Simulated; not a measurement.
Here is a job for the program on SbF5 in a triplet state, which is an excited state: the ground state is a closed-shell singlet.
Input:
```yaml
crystal:
  periodic: [false, false, false]
  atoms:
    - {symbol: Sb, position_ang: [0.00000000, 0.00000000, 0.00000000]}
    - {symbol: F, position_ang: [1.28020000, -0.77240000, 1.17440000]}
    - {symbol: F, position_ang: [-1.28020000, 0.77240000, -1.17440000]}
    - {symbol: F, position_ang: [0.22250000, 1.67980000, 0.86230000]}
    - {symbol: F, position_ang: [1.09070000, -0.45610000, -1.48890000]}
    - {symbol: F, position_ang: [-1.31320000, -1.22370000, 0.62670000]}
basis:
  gaussian:
    orbitals: def2-SVP
hamiltonian:
  xc: r2scan
magnetization: {spin_polarized: true, initial_magnetization: 2}
```

**Question.** What is the computed <S^2> (R2SCAN/def2-SVP)?

**Answer.** 2.004

**Question.** Give the number of basis functions at the level R2SCAN/def2-SVP.

**Answer.** 96

**Question.** Estimate the total energy that R2SCAN/def2-SVP returns for this input.

**Answer.** -738.8122 Eh
